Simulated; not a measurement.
Results of a calculation; reference values are marked as such.
Rf1.25+, configuration [Rn] 5f14 6d(up 1, down 1) 7s(up 0.75, down 0) (fractional occupations, a model configuration).

Code: a radial shooting solver on a logarithmic mesh with Libxc functionals. Model: scalar-relativistic Kohn-Sham, PBE, spin-polarised, spherical densities, finite nucleus; Fermi nuclear charge, rms radius 5.95 fm (estimated from 0.836 A^(1/3) + 0.57 fm).

Energy parts (eV):
part                       energy
total                 -1046562.25
kinetic                1308919.57
electron-nucleus      -2720271.30
Hartree                 380908.67
exchange-correlation    -16119.19

Orbitals (lengths in bohr, moments of r in powers of bohr; r(max) is where P^2 peaks; r(90%) holds 90 % of the orbital's charge):
orbital  occ.  eigenvalue (eV)    r(max)       <r^4>  r(90%)
1s up       1        -157654.4  0.006353   9.865e-08  0.0211
1s down     1        -157654.4  0.006353   9.865e-08  0.0211
2s up       1        -30988.15   0.03947  0.00001262  0.0742
2s down     1        -30988.15   0.03947  0.00001262  0.0742
2p up       3        -24421.06   0.03521  0.00001338  0.0752
2p down     3        -24421.06   0.03521  0.00001338  0.0752
3s up       1        -8127.143    0.1129   0.0004447   0.180
3s down     1        -8127.140    0.1129   0.0004447   0.180
3p up       3        -6352.361    0.1190   0.0005948   0.194
3p down     3        -6352.358    0.1190   0.0005948   0.194
3d up       5        -5098.395   0.09804   0.0004697   0.183
3d down     5        -5098.392   0.09804   0.0004697   0.183
4s up       1        -2221.212    0.2503    0.008482   0.374
4s down     1        -2221.207    0.2503    0.008481   0.374
4p up       3        -1644.711    0.2739     0.01274   0.414
4p down     3        -1644.705    0.2739     0.01274   0.414
4d up       5        -1166.720    0.2764     0.01556   0.437
4d down     5        -1166.713    0.2764     0.01556   0.437
4f up       7        -696.0483    0.2350     0.01512   0.436
4f down     7        -696.0424    0.2350     0.01512   0.436
5s up       1        -532.6569    0.5051      0.1324   0.739
5s down     1        -532.6512    0.5051      0.1324   0.739
5p up       3        -345.5136    0.5695      0.2309   0.851
5p down     3        -345.5072    0.5695      0.2309   0.851
5d up       5        -178.5313    0.6317      0.4312   0.997
5d down     5        -178.5194    0.6317      0.4311   0.997
5f up       7         -26.5299    0.7413       2.318    1.48
5f down     7         -26.4952    0.7412       2.283    1.48
6s up       1         -86.1633     1.046       3.050    1.62
6s down     1         -86.1268     1.046       3.039    1.62
6p up       3         -42.4757     1.282       8.727    2.11
6p down     3         -42.3600     1.282       8.591    2.11
6d up       1         -10.5869     1.905       93.86    3.85
6d down     1         -10.1505     1.883       92.74    3.83
7s up    0.75         -13.8238     2.656       157.1    4.37
7s down     0         -13.2503     2.650       160.5    4.40

The highest occupied level is 6d down at -10.150 eV. The configuration is held as typed, so some empty levels lie below it. The electron density at the nucleus is 1.951e+07 e/bohr^3 (large components only).

Run time: the run behind this took 0.57 s (wall time) on one thread (processor not recorded).
